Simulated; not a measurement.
Reactions of `F[SiH2]O[SiH2]F`.

Computed with an electronic-structure code on PBE0-D4/def2-TZVP structures; ΔE is electronic, products minus reactants. CCSD(T)/CBS adds triple-zeta CCSD(T) − MP2 to the extrapolated MP2 energy (def2 sets, frozen cores). This one scheme is used for every species, atoms too. DFT in def2-TZVPP. Open shells (•) are unrestricted, without spin–orbit coupling. Spin–orbit coupling would lower the free atoms: a little for F, O, Si. Scalar relativity is left out up to krypton. One conformer a species, not always the lowest.

```json
{"reaction": "`F[SiH2]O[SiH2]F` + `O[CH2][Zn][F]` → `O[SiH2]O[SiH2]F` + `F[CH2][Zn][F]`", "CCSD(T)/CBS(def2) (kJ/mol)": "39"}
{"reaction": "`F[SiH2]O[SiH2]F` + `C[SiH2]C` → `C[SiH2]C[SiH2]F` + `O[SiH2]F`", "CCSD(T)/CBS(def2) (kJ/mol)": "115"}
{"reaction": "`F[SiH2]O[SiH2]F` + `O[SiH3]` → `F[SiH2]O[SiH3]` + `O[SiH2]F`", "CCSD(T)/CBS(def2) (kJ/mol)": "?"}
{"reaction": "`F[SiH2]O[SiH2]F` + CH₃OH → `CO[SiH2]F` + `O[SiH2]F`", "CCSD(T)/CBS(def2) (kJ/mol)": "?"}
{"reaction": "`F[SiH2]O[SiH2]F` → 2 F• + 4 H• + O• + 2 Si•", "CCSD(T)/CBS(def2) (kJ/mol)": "3468"}
{"reaction": "`F[SiH2]O[SiH2]F` + `C#CO` → `C#CO[SiH2]F` + `O[SiH2]F`", "CCSD(T)/CBS(def2) (kJ/mol)": "?"}
{"reaction": "`F[SiH2]O[SiH2]F` + `C=C` → `C=C[SiH2]O[SiH2]F` + H–F", "CCSD(T)/CBS(def2) (kJ/mol)": "145"}
{"reaction": "`F[SiH2]O[SiH2]F` → `O[SiH2]F` + `F[SiH]`", "CCSD(T)/CBS(def2) (kJ/mol)": "332"}
{"reaction": "`F[SiH2]O[SiH2]F` + H₂ → `F[SiH2]O[SiH3]` + H–F", "CCSD(T)/CBS(def2) (kJ/mol)": "133"}
{"reaction": "`F[SiH2]O[SiH2]F` + `N[Si](O)(O)F` → `O[Si](O)(F)N[SiH2]F` + `O[SiH2]F`", "CCSD(T)/CBS(def2) (kJ/mol)": "50"}
```

(1) Fill in the missing values. (An estimate is asked.)

Largest T1 diagnostic: 0.016, for `F[CH2][Zn][F]`.

Answers

(1) The program gave: `F[SiH2]O[SiH2]F` + `O[SiH3]` → `F[SiH2]O[SiH3]` + `O[SiH2]F`: -2.8 kJ/mol; `F[SiH2]O[SiH2]F` + CH₃OH → `CO[SiH2]F` + `O[SiH2]F`: +14.1 kJ/mol; `F[SiH2]O[SiH2]F` + `C#CO` → `C#CO[SiH2]F` + `O[SiH2]F`: +22.1 kJ/mol.

Wall-clock times of runs on species here (2 to 14 atoms): PBE0-D4/def2-TZVPP single point (20 runs), 0.05 to 12 s each on 2 to 4 threads, plus one NVIDIA H100 GPU for 2 of the runs; PBE0-D4/def2-TZVP vibrational analysis (18 runs), 0.15 s to 4.3 min each on 2 to 4 threads, plus one NVIDIA H100 GPU for one of the runs. They ran on various AMD EPYC, Arm Neoverse and Intel Xeon processors (where recorded). Some hosts and some GPUs were shared, so the times are rough. The program was a development build.
